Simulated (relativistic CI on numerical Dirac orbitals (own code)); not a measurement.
## One change at a time: Md LIII

Base calculation: Dirac-Coulomb-Breit CI, separate exchange-only KLI orbitals for each configuration, model QED, unscaled Slater integrals.

Configuration list (outside the closed core [Ar] 3d10): 4s2.4p6.4d10.4f3, 4s2.4p6.4d9.4f4, 4s2.4p6.4d10.4f2.5s, 4s2.4p5.4d10.4f4, 4s2.4p6.4d10.4f2.5p, 4s2.4p6.4d10.4f.5s2, 4s.4p6.4d10.4f4, 4s2.4p6.4d9.4f3.5s, 4s2.4p6.4d10.4f.5s.5p, 4s2.4p6.4d10.4f2.5d, 4s2.4p6.4d9.4f2.5s2, 4s2.4p6.4d10.4f2.6s, 4s.4p6.4d10.4f2.5s2. Levels of other configurations are missing.

Variants: (1) configuration mixing switched off. Shifts of the energy above 4s2.4p6.4d10.4f3 4I°_9/2, in cm⁻¹, for the lowest level and the first level of each name with at least 55 % of one term (blank where a level changes its place among those of its configuration and J or its character, or is not in the variant):

```csv
Level,Base,Δ(1)
4s2.4p6.4d10.4f3 4I°_9/2,0,0
4s2.4p6.4d10.4f3 4I°_11/2,184000,-361
4s2.4p6.4d10.4f3 2K°_13/2,245578,+144
4s2.4p6.4d10.4f3 4F°_5/2,249022,+2020
4s2.4p6.4d10.4f3 4G°_7/2,285351,+2412
4s2.4p6.4d10.4f3 4D°_1/2,307113,+2863
4s2.4p6.4d10.4f3 4I°_13/2,397853,-221
4s2.4p6.4d10.4f3 2H°_11/2,445581,+1205
4s2.4p6.4d10.4f3 2D°_5/2,479582,+1744
4s2.4p6.4d10.4f3 2P°_1/2,498850,+1986
4s2.4p6.4d10.4f3 2I°_13/2,504141,+1008
4s2.4p6.4d10.4f3 2L°_17/2,512213,+1576
```

At this charge energies of transitions that change n are usually good to better than 1 %, and those within a shell (Δn = 0) to a few per cent.

Ionisation energy from the two ground configurations alone: base 2920.62 eV. The NIST ASD value (theoretical) is 2860 eV. The gap of more than 2 % comes from missing correlation, or from a tabulated value that is itself an estimate.

LS names give the leading component of a level, which can be under half, so a name can repeat, a term be missing and a line seem to break the LS rules.

Two timed runs behind this took 4.2 s of wall time each, on one thread (processor not recorded).
